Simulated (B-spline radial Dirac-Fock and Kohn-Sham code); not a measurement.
**Bk³⁺: non-radiative channels of the 4d5/2 vacancy**

System: berkelium as Bk³⁺, configuration [Rn] 5f8.

Model: one-electron (LDA, Dirac) transition rates at Dirac-Fock energies. Program: a radial finite-basis atomic code. Kinetic energies are configuration averages from the vacuum level; the two-hole energies are estimated from single-hole states.

```
transition  kinetic energy (eV)  width (meV)  share (%)
   N5-N7O2                15.08          933       14.4
   N5-N6O3                80.01          110        1.7
   N5-N7O3                95.02          830       12.8
   N5-N6O5                209.3          750       11.6
   N5-N7O4                212.0          824       12.7
   N5-N7O5                224.4         1450       22.4
   N5-N7P1                297.4          172        2.7
   N5-O1O5                319.0         94.6        1.5
   N5-N7P2                323.7          152        2.4
   N5-N7P3                338.6          125        1.9
   N5-N7O7                351.3         71.7        1.1
   N5-O2O5                395.7         87.1        1.3
   N5-O3O5                475.6          114        1.8
   N5-O4O5                590.0          115        1.8
   N5-O5O5                602.1          128        2.0
   N5-O5O7                727.8         66.1        1.0
```

Coster-Kronig rates are the weakest part of this model and often come out 1.5 to 2.5 times too large. The listed channels hold 93 % of the non-radiative rate. Summed by principal shells, of 6.47 eV in all: NNO 78.5 %, NOO 13.0 %, NNP 7.5 %, NOP 1.0 %.

Values without a named source are computed, but for edge energies of neutral atoms, which are taken from tables.
